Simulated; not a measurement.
Reactions of CH9N3Si, SMILES `CN[SiH](N)N`.

Program: an electronic-structure code. Geometries: PBE0-D4/def2-TZVP. ΔE: electronic, gas phase. CCSD(T)/CBS is the MP2 limit (def2-TZVPP, def2-QZVPP) plus CCSD(T) − MP2 in def2-TZVPP, frozen cores. This one scheme is used for every species. Functionals use def2-TZVPP. Each species was taken in one conformer, which may not be the lowest.

```tsv
reaction	B2PLYP (eV)	PBE0-D4 (eV)	ωB97M-V (eV)	CCSD(T)/CBS(def2) (eV)
`CN[SiH](N)N` + H–F → `CN[SiH](N)F` + NH₃	-1.08	-0.98	-1.04	-1.01
`CN[SiH](N)N` + `CB(O)F` → `CN[SiH](C)N` + `NB(O)F`	-0.18	-0.22	-0.18	-0.18
`CN[SiH](N)N` → CH₃NH₂ + `N[Si]N`	1.87	2.00	1.92	1.99
`CN[SiH](N)N` + `CB(C)N[SiH3]` → `N[SiH](N)N[SiH3]` + `CNB(C)C`	-0.23	-0.23	-0.22	-0.23
`CN[SiH](N)N` + `CB(C)N` → `C[SiH](N)N` + `CNB(C)N`	-0.22	-0.25	-0.23	-0.22
`CN[SiH](N)N` → `NC(N)(N)[SiH3]`	3.26	3.06	3.19	3.21
`CN[SiH](N)N` + `CO[Si](O)(F)F` → `N[SiH](N)O` + `CN[Si](F)(F)OC`	-0.10	-0.09	-0.10	-0.08
```

Largest T1 diagnostic: 0.013, for `N[Si]N`.

Wall-clock times of runs on species here: PBE0-D4/def2-TZVP vibrational analysis (13 runs), 1.2 s to 4.8 min each. They ran on 2 to 4 threads of various AMD EPYC, Arm Neoverse and Intel Xeon processors (where recorded). Some shared hosts; development build.
